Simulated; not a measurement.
Reactions of C$_{2}$H$_{7}$BSe (`BC(C)[SeH]`).

Gas-phase electronic energies from the program, PBE0-D4/def2-TZVP geometries. CCSD(T)/CBS is the MP2 limit (def2-TZVPP, def2-QZVPP) plus CCSD(T) − MP2 in def2-TZVPP, frozen cores. This one scheme is used for every species. DFT in def2-TZVPP. Elements past krypton have def2 core potentials. For In, Se outer-core shells are correlated without core-valence functions, which leaves a few kJ/mol of doubt a bond. Scalar relativity is left out up to krypton. Each species was taken in one conformer, which may not be the lowest.

```
                                                           reaction  MP2/CBS(def2) (kJ/mol)  B2PLYP (kJ/mol)  r2SCAN-D4 (kJ/mol)  ωB97X-V (kJ/mol)  CCSD(T)/CBS(def2) (kJ/mol)
`BC(C)[SeH]` + `[CH3][In]([F])[F]` → `[F][In]([F])[SeH]` + `BC(C)C`                     -97             -101                -104              -102                        -100
    `BC(C)[SeH]` + `C[SiH2][SiH2]S` → `BS[SiH2][SiH2]C` + `CC[SeH]`                     -97              -97                 -99               -93                         -95
            `BC(C)[SeH]` + `CC(C)(O)F` → `BC(C)(C)F` + `CC(O)[SeH]`                      66               64                  66                65                          64
              `BC(C)[SeH]` + `CN[SiH3]` → `BN(C)[SiH3]` + `CC[SeH]`                    -150             -152                -150              -146                        -149
                                        `BC(C)[SeH]` → `CB(C)[SeH]`                    -194             -192                -203              -188                        -192
          `BC(C)[SeH]` + `C[CH2][ZnH]` → `BC[CH2][ZnH]` + `CC[SeH]`                       0               -2                  -4                -3                          -1
          `BC(C)[SeH]` + `N[SiH](O)F` → `B[SiH](N)F` + `CC(O)[SeH]`                     244              230                 227               220                         231
                       `BC(C)[SeH]` + `C=C=N` → `BC(C)N=C=C` + H₂Se                      17               12                  13                12                          16
                          `BC(C)[SeH]` + CH₃NH₂ → `BNC` + `CC[SeH]`                    -158             -165                -162              -158                        -158
                    `BC(C)[SeH]` + `OC(O)O` → `BOC(O)O` + `CC[SeH]`                    -137             -146                -141              -139                        -138
```

Largest T1 diagnostic: 0.016, for `[CH3][In]([F])[F]`.

Wall-clock times of runs on species here (3 to 14 atoms): PBE0-D4/def2-TZVPP single point (24 runs), 0.56 to 6 s each on 2 to 4 threads; r2SCAN-D4/def2-TZVPP single point (24 runs), 1.2 to 9.5 s each on 2 to 4 threads; CCSD(T)/def2-QZVPP single point (4 runs), 7.5 to 54 s each on 2 to 4 threads, plus one NVIDIA H100 GPU for 2 of the runs; MP2/def2-QZVPP single point (18 runs), 4.6 to 57 s each on 2 to 4 threads; CCSD(T)/def2-TZVPP single point (22 runs), 1.4 s to 14 min each on 2 to 4 threads, plus one NVIDIA H100 GPU for 2 of the runs; PBE0-D4/def2-TZVP vibrational analysis (18 runs), 4.5 s to 5.3 min each on 2 to 4 threads. They ran on various AMD EPYC, Arm Neoverse and Intel Xeon processors (where recorded). Some hosts and some GPUs were shared, and the program was a development build.
